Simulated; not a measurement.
`C#[C][Al]([F])[Cl]` and `O[CH2][Al]([F])[Cl]` differ in one atom or group.

PBE0-D4/def2-TZVP geometries, multiplicity 1. Each molecule was computed in one conformer, which needn't be the lowest.

```csv
property,`C#[C][Al]([F])[Cl]`
"ideal-gas entropy at 298 K and 1 bar (rigid rotor, harmonic PBE0-D4/def2-TZVP) / J/(mol·K)",337
LUMO energy (PBE/def2-TZVPP) / eV,-2.32
HOMO energy (ωB97M-V/def2-TZVPP) / eV,-11.02
HOMO energy (PBE/def2-TZVPP) / eV,-7.51
LUMO energy (ωB97M-V/def2-TZVPP) / eV,0.32
size of the dipole moment (PBE/def2-TZVPP) / D,1.98
```

Question: What does the change do to each property? (An estimate is asked.)

Answer: The calculation gave: 
```csv
property,`O[CH2][Al]([F])[Cl]`,shift
"ideal-gas entropy at 298 K and 1 bar (rigid rotor, harmonic PBE0-D4/def2-TZVP) / J/(mol·K)",358,21
LUMO energy (PBE/def2-TZVPP) / eV,-1.60,0.72
HOMO energy (ωB97M-V/def2-TZVPP) / eV,-10.02,1.00
HOMO energy (PBE/def2-TZVPP) / eV,-6.19,1.32
LUMO energy (ωB97M-V/def2-TZVPP) / eV,0.81,0.49
size of the dipole moment (PBE/def2-TZVPP) / D,1.15,-0.83
```

With PBE0 the HOMO rises by 1.06 eV and the LUMO rises by 0.69 eV, so the gap narrows by about 0.37 eV. PBE moves the HOMO by 1.32 eV and ωB97M-V by 1.00 eV. The zero-point energy changes by 58.8 kJ/mol with +6 modes. Dipoles are sizes alone; their direction can turn. Modes under 60 cm⁻¹, often nearly free rotors, make the harmonic entropy too high.

Positive LUMOs are unbound, so they and the gaps depend on the basis.

Wall times of runs on species here (6 to 8 atoms): PBE0-D4/def2-TZVPP single point (2 runs), 2.5 to 4.7 s each; B97M-V/def2-TZVPP single point (2 runs), 6 to 14 s each; wB97M-V/def2-TZVPP single point (2 runs), 7.5 to 19 s each; PBE0-D4/def2-TZVP relaxation (2 runs), 14 to 80 s each; PBE0-D4/def2-TZVP vibrational analysis (2 runs), 72 s to 2.9 min each. They ran on 2 threads of Arm Neoverse V1 (where recorded). Some hosts were shared, and the program was a development build.
